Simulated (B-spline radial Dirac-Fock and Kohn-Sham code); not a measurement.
# X-ray scattering factor of Bi⁶⁰⁺

System: Bi⁶⁰⁺, 1s2 2s2 2p6 3s2 3p6 3d5.

The computed values come from a B-spline atomic structure program: relativistic Hartree-Fock (Dirac-Fock) wave functions, averaged over the configuration. f₀ is the Fourier transform of the spherical electron density, S the Waller-Hartree incoherent function, and s = sin θ/λ. The electron scattering factor follows from the Mott-Bethe formula f_e = 0.023934 Å⁻¹·(Z − f₀)/s².

```tsv
s (Å⁻¹)	f₀	S	f_e (Å)
0	23.000	0.000	–
0.03	22.997	0.003	1595.672
0.04	22.995	0.005	897.597
0.05	22.992	0.007	574.488
0.06	22.989	0.010	398.972
0.08	22.981	0.018	224.454
0.1	22.970	0.028	143.676
0.12	22.956	0.041	99.797
0.15	22.932	0.063	63.896
0.18	22.902	0.091	44.394
0.23	22.841	0.148	27.218
0.28	22.764	0.219	18.389
0.35	22.634	0.340	11.794
0.44	22.425	0.532	7.489
0.54	22.141	0.792	4.995
0.68	21.659	1.230	3.175
0.84	20.999	1.823	2.103
1.04	20.035	2.674	1.393
1.29	18.667	3.854	0.925
1.61	16.766	5.447	0.612
2	14.425	7.353	0.410
2.48	11.799	9.469	0.277
3.08	9.217	11.647	0.186
```

f₀ starts at the number of electrons, 23, and has fallen to half at s ≈ 2.55 Å⁻¹. The sum of ⟨r²⟩ over the electrons is 0.4106 bohr². For an ion f_e diverges as s goes to zero, because of the net charge.
